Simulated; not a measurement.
All-electron atom: Tm3+ in [Kr] 4d10 4f12 5s2 5p5.5 5d0.5 (fractional occupations, a model configuration). Method: Dirac Kohn-Sham, BLYP, spin-unpolarised, spherical densities, finite nucleus; open shells fill j = l - 1/2 first; Fermi nuclear charge, rms radius 5.2256 fm; computed with a radial shooting solver on a logarithmic mesh with Libxc functionals.

Radial electron density D(r) = 4 pi r^2 rho(r):

r (bohr)  D(r) (e/bohr)
0.001127          6.957
0.001503          10.87
0.002005          16.69
0.002696          25.30
0.003595          36.75
0.004834          51.67
0.006447          68.12
0.008668          84.03
0.01156           94.17
0.01542           95.39
0.02073           88.90
0.02765           84.91
0.03717           95.49
0.04958           116.3
0.06613           123.1
0.08891           104.7
0.1186            95.41
0.1594            110.4
0.2126            97.55
0.2836            58.99
0.3813            56.32
0.5086            60.71
0.6838            37.72
0.912             19.46
1.226             11.94
1.635             5.922
2.181             1.742
2.932            0.2853
3.911           0.03218
5.259          0.001975

D(r) has 4 maxima, at r = 0.0138, 0.0615, 0.171, 0.466 bohr, and minima at 0.0268, 0.112, 0.330 bohr, inside which lie 2.02, 11.17, 29.67 electrons.

Time and hardware: the calculation behind this took 0.17 s (wall time) on one thread (processor not recorded).
